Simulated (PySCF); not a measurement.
```xyz
15

N      2.1987     0.5166     0.0394
C      0.8976     0.2875     0.0233
C     -0.0401     1.3482     0.1203
C     -1.3868     1.0721     0.0988
C     -1.9181    -0.2605    -0.0186
C     -1.0695    -1.3093    -0.1140
C      0.4092    -1.1237    -0.1002
H      2.8792    -0.2353    -0.0298
H      2.5648     1.4620     0.1223
H      0.3153     2.3767     0.2109
H     -2.0898     1.9065     0.1752
H     -2.9993    -0.4051    -0.0297
H     -1.4397    -2.3335    -0.2047
H      0.8401    -1.7270     0.7236
H      0.8384    -1.5752    -1.0167
```

Charge 1, multiplicity 1.

**Question.** Give the Mulliken and meta-Löwdin atomic charges from PBE0-D3(BJ)/def2-TZVP // B3LYP-D3(BJ)/def2-SVP in PySCF 2.14.0.

**Answer.** 
```csv
atom,Mulliken (e),meta-Löwdin (e)
N1,-0.31,-0.30
C2,0.16,0.24
C3,-0.19,-0.17
C4,-0.03,0.01
C5,-0.10,-0.12
C6,-0.18,-0.03
C7,-0.06,-0.24
H8,0.29,0.29
H9,0.30,0.29
H10,0.17,0.15
H11,0.19,0.17
H12,0.18,0.16
H13,0.19,0.16
H14,0.20,0.19
H15,0.20,0.19
```
